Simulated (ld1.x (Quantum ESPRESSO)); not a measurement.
## Pseudopotential generation for selenium: PAW, PBE, fully relativistic.

```
Element                 : selenium
Generator               : ld1.x (Quantum ESPRESSO) 7.5
Type                    : PAW
Functional              : PBE
Relativity              : fully relativistic
Frozen core             : [Ar]
Valence charge          : 16
Reference configuration : 3d10 4s2 4p4
Partial waves           : 4s (bound): rcut 1.10, rcutus 1.50 bohr; 4s channel at -0.9 Ry: rcut 1.10, rcutus 1.50 bohr; 4p (bound): rcut 1.60, rcutus 2.05 bohr; 4p channel at 0.7 Ry: rcut 1.60, rcutus 2.05 bohr; 3d (bound): rcut 0.85, rcutus 1.00 bohr; 3d channel at 0.35 Ry: rcut 0.85, rcutus 1.00 bohr
Local potential         : all-electron potential smoothed inside 0.95 bohr (lloc = -1)
Core correction         : Bessel-smoothed model core, default radius (core density twice the valence density)
Augmentation charge     : PSQ, inside the norm-conserving radii
```

Open shells are filled in proportion to 2j + 1 (rel_dist='average').

All-electron outer shells of the reference configuration (PBE, scalar-relativistic, ld1.x):

```csv
shell,level (eV),outermost node (bohr),outermost maximum (bohr)
3s,-213.51,0.24,0.50
3p,-152.98,0.21,0.50
3d,-53.12,–,0.45
4s,-17.29,0.70,1.51
4p,-6.51,0.74,1.82
```

Results:

| Quantity | Value |
| --- | --- |
| Configuration tests | test run stopped at test 4 of 7 (negative rho) |
| Density cutoff estimated by the generator | 602 Ry |

The ghost test of this file was not conclusive.

Generation and tests took about 2.1 s on one core of a shared server CPU.
